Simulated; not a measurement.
Values are calculated unless marked as measured or tabulated.
Correlation energies from several functionals, in hartree. Species: Am77+ [Ar]; Mo+ [Kr] 4d5; Mg+ [Ne] 3s1; Pa55+ [Kr]; Be [He] 2s2. Level of theory: non-relativistic Kohn-Sham, PBE, spin-polarised, spherical densities, point nucleus (a radial shooting solver on a logarithmic mesh with Libxc functionals). Every spin shell is full or empty, so the densities are truly spherical. Functionals are evaluated on that one density, not self-consistently.

functional     Am77+      Mo+       Mg+    Pa55+         Be
PW92         -2.4923  -3.7982  -0.84178  -4.6422   -0.22437
PZ           -2.5033  -3.7909  -0.83863  -4.6586   -0.22410
Wigner       -1.0059  -2.0750  -0.53701  -2.0038   -0.18369
Chachiyo     -2.4814  -3.7422  -0.82601  -4.6147   -0.21918
PBE         -0.91192  -2.0738  -0.38204  -2.1376  -0.085423
PBEsol       -1.0773  -2.3581  -0.45152  -2.4650   -0.10441
LYP         -0.96397  -1.9984  -0.42831  -2.0469  -0.095138
P86          -1.5992  -2.3496  -0.42778  -2.7820  -0.093238
PW91         -1.1124  -2.2471  -0.42079  -2.4413  -0.094175
AM05         -2.2828  -3.5275  -0.75841  -4.3237   -0.19651
TPSS        -0.91749  -2.0730  -0.38350  -2.1421  -0.086894
revTPSS     -0.92554  -2.0996  -0.39389  -2.1560  -0.092460
SCAN        -0.92259  -2.0717  -0.37947  -2.1629  -0.083414
B95          -1.5255  -2.4999  -0.44178  -3.1522  -0.092817
Tao-Mo      -0.86318  -1.9923  -0.34423  -2.0699  -0.064375

Timing: 5 timed runs behind this took 0.07 to 0.17 s of wall time each (median 0.1 s), on one thread (processor not recorded).
